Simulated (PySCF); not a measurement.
C2H2N3, charge -1, singlet, at a GFN2-xTB geometry (a state made from the parent by changing its charge); CAMB3LYP/def2-SVP in PySCF.

Here is a job for PySCF.
```python
from pyscf import gto, scf, dft

mol = gto.Mole()
mol.atom = '''
C 
N  1 1.343757
C  2 1.343757 1 99.986809
N  3 1.320639 2 114.557306 1 0.000000
N  1 1.320639 2 114.557306 3 0.000000
H  1 1.082535 5 122.706523 4 -180.000000
H  3 1.082535 4 122.706522 5 179.999999
'''
mol.basis = 'def2-svp'
mol.charge = -1
mol.spin = 0
mol.verbose = 3
mol.build()

mf = dft.RKS(mol)
mf.xc = 'camb3lyp'
mf.kernel()
mf.analyze()
```

What the program printed (banner, timings and long lists left out):

```
converged SCF energy = -241.38325956203
**** MO energy ****
MO #1   energy= -14.1668029690313  occ= 2
MO #2   energy= -14.1667310195816  occ= 2
MO #3   energy= -14.1530582592174  occ= 2
MO #4   energy= -10.0676980407102  occ= 2
MO #5   energy= -10.0676963692566  occ= 2
MO #6   energy= -0.888752177426997 occ= 2
MO #7   energy= -0.706431575378559 occ= 2
MO #8   energy= -0.628959424302335 occ= 2
MO #9   energy= -0.439283092714045 occ= 2
MO #10  energy= -0.430278491784192 occ= 2
MO #11  energy= -0.346320264696856 occ= 2
MO #12  energy= -0.283726876260147 occ= 2
MO #13  energy= -0.255881210182721 occ= 2
MO #14  energy= -0.180869806378183 occ= 2
MO #15  energy= -0.114076586052398 occ= 2
MO #16  energy= -0.107278465103893 occ= 2
MO #17  energy= -0.0922554044714974 occ= 2
MO #18  energy= -0.0854543471072713 occ= 2
MO #19  energy= 0.319114432734287  occ= 0
MO #20  energy= 0.324688380634967  occ= 0
MO #21  energy= 0.325533855435246  occ= 0
MO #22  energy= 0.332282406541921  occ= 0
MO #23  energy= 0.475866167212571  occ= 0
MO #24  energy= 0.494946974443156  occ= 0
MO #25  energy= 0.512905104478349  occ= 0
MO #26  energy= 0.577728391934642  occ= 0
 ** Mulliken atomic charges  **
charge of    0C =     -0.02423
charge of    1N =     -0.42405
charge of    2C =     -0.02423
charge of    3N =     -0.31835
charge of    4N =     -0.31835
charge of    5H =      0.05461
charge of    6H =      0.05461

WARN: System has nonzero charge -1; the dipole moment is origin-dependent.
Location of origin: [0. 0. 0.]

Dipole moment(X, Y, Z, Debye): -1.96168,  0.00000, -5.35289
```
